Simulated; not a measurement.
Here is a job for the program.
Input:
```yaml
crystal:
  periodic: [false, false, false]
  atoms:
    - {symbol: O, position_ang: [-0.61319824, 1.18992875, -0.52105989]}
    - {symbol: S, position_ang: [-0.12090200, -0.00478382, -0.00062349]}
    - {symbol: O, position_ang: [-2.14995842, -3.35874179, 1.38525534]}
    - {symbol: O, position_ang: [1.39317081, -0.12325721, 0.08327097]}
    - {symbol: H, position_ang: [2.07268455, 0.52532719, -0.17840183]}
basis:
  gaussian:
    orbitals: 3-21G.json
hamiltonian:
  xc: pbe
total_charge: 1
scf: {lower_state_search: off}
magnetization: {spin_polarized: true}
```
The basis file holds 3-21G in the JSON format of the Basis Set Exchange. The cation is HSO₃⁺ with one S–O bond stretched to three times its length, run as an unrestricted singlet (20 electrons of each spin).

**Question.** What is the computed <S^2> (PBE/3-21G)?

**Answer.** 1.132. A pure singlet would have 0, so this is a broken-symmetry state. It wasn't checked for a lower one.

**Question.** What number of basis functions does PBE/3-21G give?

**Answer.** 42
